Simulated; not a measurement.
Geometry (Å), basis def2-TZVPD:
```xyz
3

Li     0.00000     0.00000    -1.25869
O      0.00000     0.00000     0.31385
H      0.00000     0.00000     1.26524
```

Output of a run of the program:

```
WARN dft: RAYON_NUM_THREADS=1 ignored (pool sized by the plan → 1); use --threads N
Functional definition: r2SCAN0
integrals: 0.01 GiB planned
400 factors; their error is unknown
mean field: 0.13 GiB planned
mean field evaluation 1: about -2260.5682 eV, gradient 6.7e1 eV
mean field evaluation 2: about -2165.7936 eV, gradient 1.6e2 eV
mean field evaluation 4: about -2268.1620 eV, gradient 3.1e0 eV
mean field evaluation 8: about -2268.1868 eV, gradient 1.7e-1 eV
mean field evaluation 16: about -2268.1868 eV, gradient 6.2e-6 eV
mean field -2268.18681220 eV, -83.3543279161 hartree, gradient 6.2e-6 eV, S^2 0.000000; 0 other end points of the search recorded, 0 dependent functions left out
the calculation of the forces begins
reference -2268.18682227 eV, -83.3543282860 hartree; 6, 6 occupied and 60, 60 virtual orbitals, 400 factors
Total energy: -2268.18682227 eV, -83.3543282860 hartree
Atom 0 at    -0.000000    -0.000000    -1.258689 Å, force    -0.000000     0.000000    -0.119581 eV/Å
Atom 1 at     0.000000     0.000000     0.313853 Å, force     0.000000    -0.000000     0.528564 eV/Å
Atom 2 at     0.000000     0.000000     1.265238 Å, force    -0.000000     0.000000    -0.408983 eV/Å
Dipole moment:     0.000000     0.000000    -0.946553 e Å
```

Question: Write an input that produces this run.

Answer: Several could match; the one computed here: 
Input:
```yaml
crystal:
  periodic: [false, false, false]
  atoms:
    - {symbol: Li, position_ang: [-0.00000000, -0.00000000, -1.25868851]}
    - {symbol: O, position_ang: [0.00000000, 0.00000000, 0.31385345]}
    - {symbol: H, position_ang: [0.00000000, 0.00000000, 1.26523792]}
basis:
  gaussian:
    orbitals: def2-TZVPD
hamiltonian:
  xc: {name: r2SCAN0}
output: {forces: true}
```
